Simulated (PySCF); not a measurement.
I₂, charge +1, doublet, at a GFN2-xTB geometry (a state made from the parent by changing its charge; the spin is typed, not shown lowest) (all electrons, no relativity).

Input for PySCF:
```python
from pyscf import gto, scf

mol = gto.Mole()
mol.atom = '''
    I    -0.00000000   -0.00000000   -1.31100831
    I     0.00000000    0.00000000    1.31100831
'''
mol.basis = 'sto-3g'
mol.charge = 1
mol.spin = 1
mol.verbose = 4
mol.build()

mf = scf.UHF(mol)
mf.kernel()
```

Problem. What HOMO energy does HF/STO-3G (PySCF) give?

Solution. -14.44 eV

The HOMO energy belongs to the state on which the SCF converged, which isn't shown to be the lowest.
